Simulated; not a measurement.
Values are calculated unless marked as measured or tabulated.
Al+, configuration [He] 2s1 2p6 3s2 3d1 (not the ground configuration). Code: a radial shooting solver on a logarithmic mesh with Libxc functionals. Model: scalar-relativistic Kohn-Sham, BP86, spin-polarised, spherical densities, finite nucleus; open shells are filled with parallel spins first; Fermi nuclear charge, rms radius 3.061 fm.

Unscreened Slater integrals over Kohn-Sham orbitals (cm^-1). They are taken over the spin-up orbitals.

F0(3d,3d): 55149
F2(3d,3d): 26764
F4(3d,3d): 16936
F0(3d,3s): 67498
G2(3d,3s): 25440
F0(3d,2p): 75374
F2(3d,2p): 7219.3
G1(3d,2p): 3373.7
G3(3d,2p): 1879.9
F0(3d,2s): 75371
G2(3d,2s): 2505.2
F0(3s,3s): 94102
F0(3s,2p): 124860
G1(3s,2p): 9057.8
F0(3s,2s): 124090
G0(3s,2s): 7181.7
F0(2p,2p): 351500
F2(2p,2p): 161820
F0(2p,2s): 336980
G1(2p,2s): 201620
F0(2s,2s): 327580

Derived for the open shells (J is the average intra-shell exchange parameter used in DFT+U). 3d: Racah B = F2/49 - 5 F4/441 = 354.2 cm^-1, C = 35 F4/441 = 1344 cm^-1, C/B = 3.80, F4/F2 = 0.633, J = (F2 + F4)/14 = 3121 cm^-1.

Timing: the run behind this took 0.14 s on one thread (processor not recorded).
